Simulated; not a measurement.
Reactions of C2H7NOSn, SMILES `[CH3][SnH2][O]C=N`.

Program: an electronic-structure code. Geometries: PBE0-D4/def2-TZVP. ΔE: electronic, gas phase. CCSD(T)/CBS adds triple-zeta CCSD(T) − MP2 to the extrapolated MP2 energy (def2 sets, frozen cores). This one scheme is used for every species, atoms too. Functionals use def2-TZVPP. No spin–orbit coupling; open shells (•) take unrestricted orbitals. Spin–orbit coupling would lower the free atoms: a little for C, O; strongly for Sn. Elements past krypton have def2 core potentials. Bonds to Se, Sn are less sure, by a few kJ/mol each and by 10 to 20 or more in all where they break to atoms, as the def2 sets lack core-valence functions. Scalar relativity is left out up to krypton. One conformer a species, not always the lowest.

| reaction | PBE-D4 (kcal/mol) | PBE0-D4 (kcal/mol) | ωB97M-V (kcal/mol) |
| --- | --- | --- | --- |
| `[CH3][SnH2][O]C=N` + H–F → `[CH3][SnH2][F]` + `N=CO` | -10.7 | -10.7 | -11.6 |
| `[CH3][SnH2][O]C=N` → 2 C• + 7 H• + N• + O• + Sn• | 1033.8 | 1008.5 | 1012.0 |
| `[CH3][SnH2][O]C=N` + H₂Se → `[CH3][SnH2][SeH]` + `N=CO` | -15.4 | -16.9 | -15.1 |
| `[CH3][SnH2][O]C=N` + `CCO` → `CC[O][SnH2][CH3]` + `N=CO` | -0.3 | -0.5 | -0.7 |
| `[CH3][SnH2][O]C=N` + H₂ → `[CH3][SnH3]` + `N=CO` | 0.1 | -1.9 | -1.0 |
| `[CH3][SnH2][O]C=N` + CH₃SH → `C[S][SnH2][CH3]` + `N=CO` | -10.3 | -11.3 | -9.7 |
| `[CH3][SnH2][O]C=N` → `C[NH][SnH2][CH]=O` | 28.0 | 28.8 | 29.0 |
| `[CH3][SnH2][O]C=N` + HCl → `[CH3][SnH2][Cl]` + `N=CO` | -18.8 | -20.5 | -19.8 |

Question: Give the CCSD(T)/CBS values in the same order. (An estimate is asked.)

Answer: The calculation gave: -8.6, 1013.8, -14.8, -0.5, 1.9, -9.2, 29.4, -18.1 kcal/mol.

Largest T1 diagnostic: 0.015, for `C[NH][SnH2][CH]=O`.

Wall times of runs on species here (2 to 15 atoms): PBE-D4/def2-TZVPP single point (15 runs), 0.1 to 16 s each on 2 to 4 threads, plus one NVIDIA H100 GPU for one of the runs; PBE0-D4/def2-TZVP vibrational analysis (12 runs), 0.15 s to 2.2 min each on 2 to 4 threads. They ran on various AMD EPYC, Arm Neoverse and Intel Xeon processors (where recorded). Some hosts and some GPUs were shared, so the times are rough. The program was a development build.
